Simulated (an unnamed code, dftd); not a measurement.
Species: H2S2, charge 0, singlet. H2S2 (SMILES SS).
B3LYP-D3(BJ)/def2-TZVP minimum from the unnamed code:
```xyz
4

S     -0.9222     0.0561     0.4718
S      0.9228     0.0543    -0.4709
H     -1.5351    -0.8736    -0.2871
H      1.5259    -0.8942     0.2724
```
Charge 0, spin multiplicity 1.

Property: enthalpy of formation at 298 K (by atomisation, with harmonic B3LYP-D3(BJ) thermal terms and the atoms' measured values of the G2/97 table; no spin-orbit terms), in kcal/mol. Radicals and triplets start from unrestricted determinants; spin-orbit coupling is neglected. Cores are frozen in correlated methods. Rows without X2C or -DK are non-relativistic. CBS(X,Y): correlation extrapolated as X^-3, Hartree-Fock from the larger set (Q,5: extrapolated as (X+1)exp(-9√X)). A bracket is a step between two methods taken in the basis named. Functionals run without relativity, which enters their misses. Double hybrids freeze cores in their MP2 part. 'core' is core correlation in cc-pwCVTZ (1s frozen past Ne), 'X2C' scalar relativity in cc-pVTZ-DK, both at CCSD(T). Where a partner has so few electrons that a lower coupled-cluster level is exact, that level stands in.

```
level                                                                                                                          program  enthalpy of formation at 298 K (kcal/mol)  difference against the last row
----------------------------------------------------------------------------------------------------------------------  --------------  -----------------------------------------  -------------------------------
PBE0-D3(BJ)/def2-TZVPD                                                                                                 unnamed + dftd3                                        3.1                              1.4
wB97M-V/def2-TZVPD                                                                                                             unnamed                                       -0.7                             -2.4
B2GP-PLYP-D3(BJ)/def2-TZVPD                                                                                            unnamed + dftd3                                        9.7                              8.0
B2GP-PLYP/def2-TZVPD                                                                                                           unnamed                                       11.3                              9.6
CCSD(T)/cc-pV(Q+d)Z                                                                                                            unnamed                                        6.5                              4.8
CCSD(T)/CBS(cc-pV(T+d)Z,cc-pV(Q+d)Z)                                                                                           unnamed                                        1.9                              0.2
CCSD(T)/CBS(cc-pV(Q+d)Z,cc-pV(5+d)Z) + core + X2C                                                                              unnamed                                        1.9                              0.2
CCSDT(Q)/cc-pV(D+d)Z                                                                                                           unnamed                                       30.2                             28.5
CCSD(T)/CBS(cc-pV(Q+d)Z,cc-pV(5+d)Z) + [CCSDT(Q) - CCSD(T)]/cc-pV(T+d)Z + [CCSDTQ - CCSDT(Q)]/cc-pV(D+d)Z + core + X2C         unnamed                                        1.7                              0.0
```
